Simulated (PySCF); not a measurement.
**What settings do to a single point of ThOS**

The sound run of ThOS (singlet) uses PySCF 2.14.0, RKS B3LYP, Th Stuttgart RSC 1997 with ECP60, O def2-SVP, S def2-SVP; non-relativistic Hamiltonian with scalar-relativistic core potentials where named; density fitting; no spin-orbit coupling, grid (50, 194), threshold 1e-8 Eh and 55 cycles, at the relaxed geometry:

```xyz
3

Th   -0.6340    0.0000    0.2397
O     0.5767    0.0000    1.6721
S     0.3708    0.0000   -2.0054
```

There Th1 has a Mulliken charge of 0.69 e and the dipole about the centre of mass is 7.71 D. Each run below changes one thing and starts from free metal ions and neutral atoms unless it says otherwise; with 55 cycles, smearing, a level shift and second-order steps follow where DIIS fails, and their cycles count. Energy shifts count from the sound run. On f atoms grids over 110 angular points are at least (60, 302).

| change | outcome | cycles | energy shift (eV) | largest force component (eV/Å) | charge on Th1 (e) | dipole about the centre of mass (D) |
| --- | --- | --- | --- | --- | --- | --- |
| S3 put 0.8 Å from Th1, limit 60 cycles | converged | 13 | 483.50 | 1913.59 | 0.45 | 4.54 |
| start from a density of up to 30 smeared cycles (not counted) | converged | 9 | 0.0000 | 0.01 | 0.69 | 7.71 |

One further run converged with energy shift (eV) -0.0502, largest force component (eV/Å) 0.15, charge on Th1 (e) 0.69, dipole about the centre of mass (D) 7.70. Which change was it?
A. cycle limit 3
B. threshold 0.001
C. grid (30, 86)

C.

And the other changes listed?


| change | outcome | cycles | energy shift (eV) | largest force component (eV/Å) | charge on Th1 (e) | dipole about the centre of mass (D) |
| --- | --- | --- | --- | --- | --- | --- |
| threshold 0.001 | converged | 10 | 0.0124 | 0.25 | 0.75 | 8.08 |
| cycle limit 3 | not converged | 3 | – | – | – | – |

Unsound on purpose, so not properties of the compound: S3 put 0.8 Å from Th1, limit 60 cycles.

Forces carry noise of the integration grid, about 0.01 to 0.03 eV/Å.

Time and hardware: 7 timed runs behind this (inputs of 3 atoms; 1 unconverged or failed) lasted 0.9 to 63 s of wall time each (median 5.1 s), on 2 threads of Arm Neoverse V1. The hosts were shared with other jobs, which can slow a run.
